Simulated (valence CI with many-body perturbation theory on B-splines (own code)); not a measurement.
Results of a calculation; reference values are marked as such.
Ladder of approximations for Fm⁹³⁺

Level of theory: relativistic CI+MBPT: five valence electrons over a frozen Dirac-Fock core [He], a basis of 9 s, 9 p, 8 d, 6 f, 3 g, 1 h functions for each j, with the one-electron correlation potential Σ1 (screened to all orders), the two-electron term Σ2, the three-electron term Σ3, Breit, model QED; selected single and double excitations, second order for the rest (own B-spline code, finite nucleus).

The last digits are not significant, and no measured levels were compared; by estimate large intervals hold to a few tenths of a per cent, small ones and those within an open d or f shell to about a per cent. Among the levels kept, up to 1500 cm⁻¹ of a level comes from second order outside the variational space, and about a tenth of that is noise between levels of different J, which matters for small intervals.

Each rung adds one term. CI alone is the Dirac-Coulomb CI over the frozen core; QED comes last and gives the full result, which names the levels. Energies are above (2s^2 2p1/2^2 2p3/2) J=3/2 on the same rung, in Ry.

Levels are named by their leading jj configuration (3d3/2^4 stands for four electrons in 3d with j = 3/2), which in mixed levels can hold well under half, so a name can repeat and another be missing. Letters in brackets count levels of one name in rising energy.

```tsv
Level	CI alone	+ Σ1	+ Σ2	+ Σ3	+ Breit	Full
(2s^2 2p1/2 2p3/2^2) J=3/2	447.8	447.9	447.9	447.9	442.3	442.4
(2s^2 2p1/2 2p3/2^2) J=5/2	451.1	451.1	451.1	451.1	443.7	443.8
(2s^2 2p1/2 2p3/2^2) J=1/2	455.3	455.4	455.4	455.4	450.4	450.5
(2s 2p1/2^2 2p3/2^2) J=5/2	491.1	491.1	491.1	491.1	488.4	484.5
(2s 2p1/2^2 2p3/2^2) J=1/2	501.4	501.4	501.3	501.3	500.7	496.8
(2s 2p1/2^2 2p3/2^2) J=3/2	502.7	502.7	502.6	502.6	500.8	496.9
(2s^2 2p3/2^3) J=3/2	905.5	905.6	905.6	905.6	895.0	895.1
(2s 2p1/2 2p3/2^3) J=3/2 [a]	941.7	941.7	941.7	941.7	934.8	931.0
(2s 2p1/2 2p3/2^3) J=5/2	947.0	947.0	947.0	947.0	937.9	934.1
(2s 2p1/2 2p3/2^3) J=1/2	953.6	953.6	953.6	953.5	946.7	942.9
(2s 2p1/2 2p3/2^3) J=3/2 [b]	954.6	954.7	954.6	954.6	946.7	942.9
(2p1/2^2 2p3/2^3) J=3/2	1000.4	1000.4	1000.3	1000.3	997.1	989.4
(2s^2 2p1/2^2 3s) J=1/2	1156.2	1156.2	1156.2	1156.2	1155.1	1155.6
(2s^2 2p1/2^2 3p1/2) J=1/2	1169.0	1169.0	1169.0	1169.0	1169.0	1168.4
(2s^2 2p1/2^2 3p3/2) J=3/2	1302.2	1302.2	1302.2	1302.2	1300.6	1300.0
(2s^2 2p1/2^2 3d3/2) J=3/2	1311.8	1311.8	1311.8	1311.8	1310.2	1309.4
(2s^2 2p1/2^2 3d5/2) J=5/2	1342.3	1342.3	1342.3	1342.3	1340.0	1339.3
(2s 2p3/2^4) J=1/2	1404.7	1404.8	1404.8	1404.7	1393.0	1389.3
(2p1/2 2p3/2^4) J=1/2	1452.5	1452.6	1452.5	1452.5	1443.8	1436.1
(2s^2 2p1/2 2p3/2 3s) J=3/2 [a]	1607.4	1607.5	1607.5	1607.5	1600.3	1600.9
(2s^2 2p1/2 2p3/2 3s) J=1/2	1608.6	1608.6	1608.7	1608.6	1601.4	1602.1
(2s^2 2p1/2 2p3/2 3s) J=5/2	1610.2	1610.3	1610.3	1610.3	1601.5	1602.1
(2s^2 2p1/2 2p3/2 3s) J=3/2 [b]	1610.8	1610.9	1610.9	1610.9	1602.4	1603.0
(2s^2 2p1/2 2p3/2 3p1/2) J=1/2	1619.8	1619.8	1619.9	1619.8	1613.9	1613.3
(2s^2 2p1/2 2p3/2 3p1/2) J=3/2 [a]	1620.7	1620.8	1620.8	1620.8	1614.2	1613.7
(2s^2 2p1/2 2p3/2 3p1/2) J=5/2	1622.8	1622.8	1622.8	1622.8	1614.8	1614.3
(2s^2 2p1/2 2p3/2 3p1/2) J=3/2 [b]	1627.6	1627.7	1627.7	1627.7	1621.1	1620.5
(2s 2p1/2^2 2p3/2 3s) J=5/2	1646.2	1646.2	1646.2	1646.1	1642.1	1638.7
(2s 2p1/2^2 2p3/2 3s) J=3/2 [a]	1649.4	1649.4	1649.4	1649.3	1645.6	1642.2
(2s 2p1/2^2 2p3/2 3s) J=1/2	1656.4	1656.4	1656.4	1656.3	1653.1	1649.8
(2s 2p1/2^2 2p3/2 3s) J=3/2 [b]	1657.6	1657.6	1657.6	1657.6	1654.5	1651.1
```

Task: How does the ionisation energy move along the ladder, and which term matters most?

Result: CI alone 31853, + Σ1 31854, + Σ2 31854, + Σ3 31854, + Breit 31822, + QED 31811 eV. The largest step is Breit, -32 eV. NIST lists 31800 ± 400 eV (theoretical).

Cost: the calculation behind this needed 2.7 min of wall time on one thread of Arm Neoverse V1. The host was shared, so the time is rough.
